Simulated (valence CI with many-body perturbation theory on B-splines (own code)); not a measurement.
Lr⁹⁰⁺: calculated level list

Method: valence CI with perturbative core correlation (CI+MBPT): three valence electrons over a frozen Dirac-Fock core [Ne], radial functions for each j: 11 s, 11 p, 10 d, 8 f, 5 g, 2 h, with the one-electron correlation potential Σ1 (screened to all orders), the two-electron term Σ2, the three-electron term Σ3, Breit, model QED; selected single and double excitations, second order for the rest, scaled by the run's own slope (own B-spline code, finite nucleus).

The last digits are not significant, and no measured levels were compared; by estimate large intervals hold to a few tenths of a per cent, small ones and those within an open d or f shell to about a per cent.

Levels 136 to 162 of 162, with energies above the lowest level, (3s^2 3p1/2) J=1/2. "Leading %" is the weight of the configuration and term that name the level; weights of strongly mixed levels are sums over their largest components and can fall short. In the jj column 3d3/2^4 stands for four electrons in 3d with j = 3/2. Lifetimes count E1, E2, E3, M1 and M2 decay at the calculated energies, and are blank where another channel may lead or the interval is too uncertain; long ones can be off by a factor of two.

| No. | Configuration | Term | J | E (eV) | Leading % | g | Lifetime | Second component | Leading jj |
| --- | --- | --- | --- | --- | --- | --- | --- | --- | --- |
| 136 | 3p3d² | ²D° | 5/2 | 7675.9 | 52 | 1.197 | 18.7 fs | 20 % 3p3d² ⁴P° | 3p3/2 3d5/2^2 (100 %) |
| 137 | 3p3d² | ²F° | 7/2 | 7678.7 | 50 | 1.213 | 19.2 fs | 41 % 3p3d² ⁴D° | 3p3/2 3d5/2^2 (100 %) |
| 138 | 3p3d² | ⁴F° | 9/2 | 7683.3 | 54 | 1.194 | 18.7 fs | 40 % 3p3d² ²G° | 3p3/2 3d5/2^2 (100 %) |
| 139 | 3d³ | ²D | 5/2 | 7701.8 | 54 | 1.171 | 12.1 fs | 25 % 3d³ ²F | 3d3/2^2 3d5/2 (100 %) |
| 140 | 3p3d² | ²P° | 1/2 | 7707.0 | 64 | 0.987 | 17.9 fs | 23 % 3p3d² ²S° | 3p3/2 3d5/2^2 (100 %) |
| 141 | 3p²4s | ⁴P | 1/2 | 7715.9 | 45 | 1.979 | 3.36 fs | 32 % 3p²4s ²S | 3p1/2^2 4s (99 %) |
| 142 | 3p3d² | ²F° | 7/2 | 7728.0 | 51 | 1.168 | 17.8 fs | 31 % 3p3d² ⁴D° | 3p3/2 3d5/2^2 (100 %) |
| 143 | 3p3d² | ²D° | 5/2 | 7733.7 | 59 | 1.143 | 17.5 fs | 15 % 3p3d² ²F° | 3p3/2 3d5/2^2 (100 %) |
| 144 | 3p3d² | ²P° | 3/2 | 7734.4 | 66 | 1.259 | 18.4 fs | 11 % 3p3d² ²D° | 3p3/2 3d5/2^2 (100 %) |
| 145 | 3p3d² | ²P° | 3/2 | 7753.7 | 50 | 1.244 | 17.6 fs | 29 % 3p3d² ²D° | 3p3/2 3d5/2^2 (99 %) |
| 146 | 3p²4p | ²P° | 1/2 | 7829.3 | 47 | 0.643 | 2.11 fs | 37 % 3p²4p ⁴D° | 3p1/2^2 4p1/2 (99 %) |
| 147 | 3d³ | ⁴F | 7/2 | 8012.6 | 74 | 1.125 | 23.3 fs | 24 % 3d³ ²G | 3d3/2 3d5/2^2 (100 %) |
| 148 | 3d³ | ⁴F | 9/2 | 8018.7 | 46 | 1.108 | 24.2 fs | 39 % 3d³ ²H | 3d3/2 3d5/2^2 (100 %) |
| 149 | 3s²4p | ²P° | 3/2 | 8022.0 | 99 | 1.318 | 15.8 fs |  | 3s^2 4p3/2 (99 %) |
| 150 | 3d³ | ²H | 11/2 | 8030.7 | 100 | 1.064 | 26.0 fs |  | 3d3/2 3d5/2^2 (100 %) |
| 151 | 3d³ | ⁴P | 3/2 | 8031.8 | 40 | 1.067 | 22.9 fs | 35 % 3d³ ²D | 3d3/2 3d5/2^2 (100 %) |
| 152 | 3d³ | ⁴P | 5/2 | 8036.0 | 46 | 1.320 | 22.0 fs | 34 % 3d³ ²D | 3d3/2 3d5/2^2 (100 %) |
| 153 | 3d³ | ²P | 1/2 | 8036.6 | 55 | 1.550 | 22.4 fs | 45 % 3d³ ⁴P | 3d3/2 3d5/2^2 (100 %) |
| 154 | 3d³ | ²F | 7/2 | 8049.5 | 72 | 1.054 | 24.2 fs | 25 % 3d³ ²G | 3d3/2 3d5/2^2 (100 %) |
| 155 | 3d³ | ²F | 5/2 | 8053.4 | 50 | 1.052 | 23.7 fs | 35 % 3d³ ²D | 3d3/2 3d5/2^2 (100 %) |
| 156 | 3d³ | ²D | 3/2 | 8089.9 | 86 | 0.821 | 23.5 fs | 10 % 3d³ ²P | 3d3/2 3d5/2^2 (100 %) |
| 157 | 3s²4d | ²D | 3/2 | 8148.8 | 99 | 0.785 | 2.50 fs |  | 3s^2 4d3/2 (99 %) |
| 158 | 3s3p4p | ⁴P | 3/2 | 8270.8 | 33 | 1.410 | 10.9 fs | 26 % 3s3p4p ⁴D | 3s 3p1/2 4p3/2 (100 %) |
| 159 | 3s3p4p | ⁴D | 5/2 | 8285.7 | 29 | 1.275 | 5.49 fs | 28 % 3s²4d ²D | 3s 3p1/2 4p3/2 (72 %) |
| 160 | 3s3p4p | ²D | 3/2 | 8298.9 | 43 | 1.220 | 7.50 fs | 26 % 3s3p4p ²P | 3s 3p1/2 4p3/2 (100 %) |
| 161 | 3s3p4p | ²P | 1/2 | 8301.0 | 45 | 1.327 | 6.07 fs | 21 % 3s3p4p ²S | 3s 3p1/2 4p3/2 (100 %) |
| 162 | 3s²4d | ²D | 5/2 | 8318.0 | 71 | 1.222 | 2.71 fs | 12 % 3s3p4p ⁴D | 3s^2 4d5/2 (71 %) |

The calculation behind this needed 69 s of wall time on one thread of Arm Neoverse V1. The host was shared with other jobs.
